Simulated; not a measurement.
Valence configurations of the hassium ion Hs+ (all share [Rn]). Method: scalar-relativistic Kohn-Sham, BLYP, spin-polarised, spherical densities, finite nucleus; open shells are filled with parallel spins first (spin-orbit coupling, left out, can overturn this in heavy ions); Fermi nuclear charge, rms radius 5.97 fm (estimated from 0.836 A^(1/3) + 0.57 fm); computed with a radial shooting solver on a logarithmic mesh with Libxc functionals. Energies are relative to 5f14 6d5 7s2; eigenvalues in eV for spin up.

[
 {"valence": "5f14 6d5 7s2", "E (eV)": "0.000", "moment (Bohr magnetons)": "5", "e(5f)": "-52.606", "e(6d)": "-14.893", "e(7p)": "-", "e(7s)": "-16.252"},
 {"valence": "5f14 6d5.5 7s1.5", "E (eV)": "1.029", "moment (Bohr magnetons)": "5", "e(5f)": "-51.713", "e(6d)": "-14.311", "e(7p)": "-", "e(7s)": "-15.956"},
 {"valence": "5f14 6d5 7s1 7p1", "E (eV)": "6.837", "moment (Bohr magnetons)": "7", "e(5f)": "-54.515", "e(6d)": "-16.645", "e(7p)": "-8.489", "e(7s)": "-17.783"},
 {"valence": "5f14 6d4 7s2 7p1", "E (eV)": "8.214", "moment (Bohr magnetons)": "5", "e(5f)": "-56.608", "e(6d)": "-17.682", "e(7p)": "-8.714", "e(7s)": "-18.264"},
 {"valence": "5f14 6d5 7p2", "E (eV)": "16.292", "moment (Bohr magnetons)": "7", "e(5f)": "-56.462", "e(6d)": "-18.205", "e(7p)": "-9.342", "e(7s)": "-"},
 {"valence": "5f14 6d3 7s2 7p2", "E (eV)": "17.939", "moment (Bohr magnetons)": "5", "e(5f)": "-60.613", "e(6d)": "-20.375", "e(7p)": "-9.898", "e(7s)": "-20.157"},
 {"valence": "5f13.5 6d5.5 7s2", "E (eV)": "20.415", "moment (Bohr magnetons)": "5", "e(5f)": "-55.874", "e(6d)": "-15.461", "e(7p)": "-", "e(7s)": "-16.437"},
 {"valence": "5f13.5 6d5 7s2 7p0.5", "E (eV)": "23.366", "moment (Bohr magnetons)": "6", "e(5f)": "-57.818", "e(6d)": "-17.005", "e(7p)": "-8.166", "e(7s)": "-17.547"},
 {"valence": "5f13 6d6 7s2", "E (eV)": "41.935", "moment (Bohr magnetons)": "5", "e(5f)": "-59.138", "e(6d)": "-16.007", "e(7p)": "-", "e(7s)": "-16.601"},
 {"valence": "5f13 6d5 7s2 7p1", "E (eV)": "48.783", "moment (Bohr magnetons)": "7", "e(5f)": "-63.099", "e(6d)": "-19.151", "e(7p)": "-8.876", "e(7s)": "-18.826"}
]

NIST lists [Rn] 5f14 6d5 7s2 as the ground configuration; this level of theory agrees among the configurations tried. The energies are those of spherical high-spin densities, not of single terms.

Timing: 10 timed runs behind this took 0.3 to 0.46 s of wall time each (median 0.41 s), on one thread (processor not recorded).
